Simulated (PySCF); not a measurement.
**Nuclear repulsion and electron count by hand**

System: CHO2, doublet, geometry from GFN2-xTB. Level: BLYP/6-31G** (PySCF). Sums are taken with unrounded values, so a last digit can differ.

Coordinates (Å):

```
atom         x         y         z
----  --------  --------  --------
O1    -1.03300  -0.39413  -0.00168
C2    -0.02709   0.41048  -0.01284
O3     1.15649   0.25597   0.00752
H4    -0.82538  -1.35760   0.03037
```

Task: Work out the nuclear repulsion energy and the numbers of alpha and beta electrons.

Result: In atomic units each pair adds Z_i Z_j / r_ij, with r in bohr (1 bohr = 0.529177 Å).
| pair | r (Å) | r (bohr) | Z_i Z_j | term (Eh) |
|---|---|---|---|---|
| O1-C2 | 1.2882 | 2.4343 | 48 | 19.7184 |
| O1-O3 | 2.2840 | 4.3161 | 64 | 14.8282 |
| O1-H4 | 0.9861 | 1.8635 | 8 | 4.2930 |
| C2-O3 | 1.1938 | 2.2560 | 48 | 21.2769 |
| C2-H4 | 1.9404 | 3.6669 | 6 | 1.6363 |
| O3-H4 | 2.5558 | 4.8297 | 8 | 1.6564 |
The sum is 63.4092 Eh; PySCF gives 63.4092 Eh. The atomic numbers add up to 23, so at charge +0 there are 23 electrons; multiplicity 2 means 1 unpaired, so 12 alpha and 11 beta.
